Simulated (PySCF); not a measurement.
Magnetic shielding above rings: a mixed set.

NICS = −σ at a ghost point: NICS(0) at the centroid of the ring atoms, NICS(1) 1 Å to either side along the normal of their mean plane, zz for the tensor component along that normal. Level: GIAO PBE0/pcSseg-1 (PySCF, non-relativistic, gas phase) on the GFN2-xTB geometries, one conformer each. Atom numbers follow the mapped SMILES.

Problem. Order these rings by mean NICS(1)zz, lowest (most negative) first (ppm).
A. ring C5–C6–C7–O8–C9 in `[CH3:1][S@@:2](=[O:3])[CH2:4][c:5]1[cH:6][cH:7][o:8][c:9]1[SiH3:10]`
B. ring C6–C7–C8–C9–S10 in `[CH3:1][CH2:2][O:3][Si@@H:4]([OH:5])[c:6]1[cH:7][cH:8][cH:9][s:10]1`
C. ring C4–C5–C6–N7–C9 in `[CH2:1]=[CH:2][CH2:3][C@H:4]1[CH2:5][CH2:6][N:7]([SiH3:8])[CH2:9]1`
D. ring P2–C4–C5–S6–C7–C8 in `[CH3:1][P:2]1(=[O:3])[CH2:4][CH2:5][S:6][CH2:7][CH2:8]1`
E. ring Si4–C5–C6–Si7–C8–C9 in `[O:1]=[C:2]([OH:3])[SiH:4]1[CH:5]=[CH:6][SiH2:7][CH:8]=[CH:9]1`
F. ring C4–C6–C7 in `[CH2:1]=[C:2]([CH3:3])[C@@:4]1([SiH3:5])[CH2:6][C@H:7]1[C:8]([CH3:9])=[O:10]`
G. ring C2–C3–C4–C5–C7 in `[CH3:1][C:2]1=[CH:3][CH2:4][C@@H:5]([CH3:6])[C@H:7]1[NH:8][SiH3:9]`

Solution. B (-29.0), A (-26.4), F (-21.2), C (-7.9), G (-2.3), E (1.8), D (5.0).

```json
{"SMILES": "CCO[Si@@H](O)c1cccs1", "ring": "5-membered ring with S; formal bonds all aromatic", "NICS(0)": "-13.3", "NICS(1)": "-12.2", "NICS(1)zz": "-29.0", "HOMA": "0.79", "rms pucker (Å)": "0.00", "ring atoms with four or more neighbours": "0"}
{"SMILES": "C[S@@](=O)Cc1ccoc1[SiH3]", "ring": "5-membered ring with O; formal bonds all aromatic", "NICS(0)": "-11.4", "NICS(1)": "-10.5", "NICS(1)zz": "-26.4", "HOMA": "0.46", "rms pucker (Å)": "0.00", "ring atoms with four or more neighbours": "0"}
{"SMILES": "C=C(C)[C@@]1([SiH3])C[C@H]1C(C)=O", "ring": "3-membered carbocycle; formal bonds all single", "NICS(0)": "-44.0", "NICS(1)": "-8.6", "NICS(1)zz": "-21.2", "HOMA": "–", "rms pucker (Å)": "0.00", "ring atoms with four or more neighbours": "3"}
{"SMILES": "C=CC[C@H]1CCN([SiH3])C1", "ring": "5-membered ring with N; formal bonds all single", "NICS(0)": "-7.9", "NICS(1)": "-4.4", "NICS(1)zz": "-7.9", "HOMA": "–", "rms pucker (Å)": "0.17", "ring atoms with four or more neighbours": "4"}
{"SMILES": "CC1=CC[C@@H](C)[C@H]1N[SiH3]", "ring": "5-membered carbocycle; formal bonds 1 double, 4 single", "NICS(0)": "-2.5", "NICS(1)": "-3.6", "NICS(1)zz": "-2.3", "HOMA": "–", "rms pucker (Å)": "0.11", "ring atoms with four or more neighbours": "3"}
{"SMILES": "O=C(O)[SiH]1C=C[SiH2]C=C1", "ring": "6-membered ring with 2 Si; formal bonds 2 double, 4 single", "NICS(0)": "0.5", "NICS(1)": "-0.9", "NICS(1)zz": "1.8", "HOMA": "–", "rms pucker (Å)": "0.14", "ring atoms with four or more neighbours": "2"}
{"SMILES": "CP1(=O)CCSCC1", "ring": "6-membered ring with P and S; formal bonds all single", "NICS(0)": "-2.2", "NICS(1)": "-2.0", "NICS(1)zz": "5.0", "HOMA": "–", "rms pucker (Å)": "0.32", "ring atoms with four or more neighbours": "5"}
```

NICS(0) gives another order. The isotropic NICS(1) gives another order. HOMA uses Krygowski's 1993 parameters; it is left out where a ring has a four-coordinate atom, a triple bond, no multiple bond or a kind of bond without parameters. NICS(1) and NICS(1)zz are means over the two faces.

Time and hardware: 7 timed runs behind this (PBE0/pcSseg-1 NMR shielding; inputs of 17 to 24 atoms) took 43 s to 2.6 min of wall time each (median 76 s), on one thread of various Arm Neoverse and Intel Xeon processors (where recorded). Some machines were shared with other jobs.
